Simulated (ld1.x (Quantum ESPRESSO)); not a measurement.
## Which change was made? (Ac, TM)

```json
{
  "Element": "actinium (Ac)",
  "Generator": "ld1.x (Quantum ESPRESSO) 7.5",
  "Type": "norm-conserving Troullier–Martins (Kleinman–Bylander form)",
  "Functional": "LDA (PZ)",
  "Relativity": "scalar-relativistic",
  "Frozen core": "[Xe] 4f14 5d10",
  "Valence charge": "11",
  "Reference configuration": "6s2 6p6 6d1 7s2 7p0",
  "Partial waves": "6s (bound): rc 1.90 bohr; 6p (bound): rc 2.35 bohr; 5f channel at 0.1 Ry: rc 3.55 bohr; 6d (bound): rc 3.85 bohr",
  "Local potential": "the d channel",
  "Core correction": "none"
}
```

Occupied shells without a wave of their own: 7s. They enter only through the test configuration that unscreens the potential.

Cutoffs, loose and tight: the cutoffs (Ry, on a coarse ladder) from which the occupation-weighted sum of valence levels, in a spherical-Bessel basis at the reference potential, stays within 10 and 1 mRy of its value at 400 Ry. They do not see the model core or the augmentation charge, which bear on the density cutoff. Test errors are all-electron minus pseudo excitation energies from the reference, over the configurations 6s2 6p6 6d1 7s1 7p0; 6s2 6p6 6d1 7s0 7p0; 6s2 6p6 6d0 7s0 7p0; 6s2 6p6 6d1 7s1.5 7p0; 6s2 6p6 6d2 7s1 7p0; 6s2 6p6 6d2 7s0 7p0; 6s1 6p6 6d1 7s2 7p0 (two spin-polarised tests are not counted in the largest error); variants that change the core or the reference have their own tests.

The base gives: outcome: generated, misses its reference levels by 0.89 eV; cutoff, loose: 40 Ry; cutoff, tight: 70 Ry; bound ghosts: none; largest test error (meV): -4566.

**Question.** After one change the result is: outcome: generated; cutoff, loose: 40 Ry; cutoff, tight: 70 Ry; bound ghosts: none; largest test error (meV): +29. Which change was it?
A. wave 5f channel at 0.1 Ry: rc 3.55 bohr becomes 5f channel at 0.1 Ry: rc 5.30 bohr
B. all radii scaled by about 1.20 (s 2.28, p 2.82, d 4.62, f 4.26 bohr)
C. local potential all-electron potential smoothed inside 2.00 bohr (lloc = -2)
D. wave 6d (bound): rc 3.85 bohr becomes 6d (bound): rc 3.54 bohr
E. wave 6s (bound): rc 1.90 bohr becomes 6s (bound): rc 2.28 bohr

**Answer.** C. The others give: wave 5f channel at 0.1 Ry: rc 3.55 bohr becomes 5f channel at 0.1 Ry: rc 5.30 bohr → outcome: generated, misses its reference levels by 0.89 eV; cutoff, loose: 40 Ry; cutoff, tight: 70 Ry; bound ghosts: f; largest test error (meV): -4566 | wave 6s (bound): rc 1.90 bohr becomes 6s (bound): rc 2.28 bohr → outcome: generated, misses its reference levels by 0.91 eV; cutoff, loose: 30 Ry; cutoff, tight: 45 Ry; bound ghosts: none; largest test error (meV): -4341 | wave 6d (bound): rc 3.85 bohr becomes 6d (bound): rc 3.54 bohr → outcome: generated, misses its reference levels by 0.88 eV; cutoff, loose: 40 Ry; cutoff, tight: 70 Ry; bound ghosts: none; largest test error (meV): -4476 | all radii scaled by about 1.20 (s 2.28, p 2.82, d 4.62, f 4.26 bohr) → outcome: generated, misses its reference levels by 0.70 eV; cutoff, loose: 30 Ry; cutoff, tight: 35 Ry; bound ghosts: none; largest test error (meV): -3289.

Timing: 6 timed runs behind this needed 3 to 3.1 s of wall time each (median 3 s), on one thread (processor not recorded).
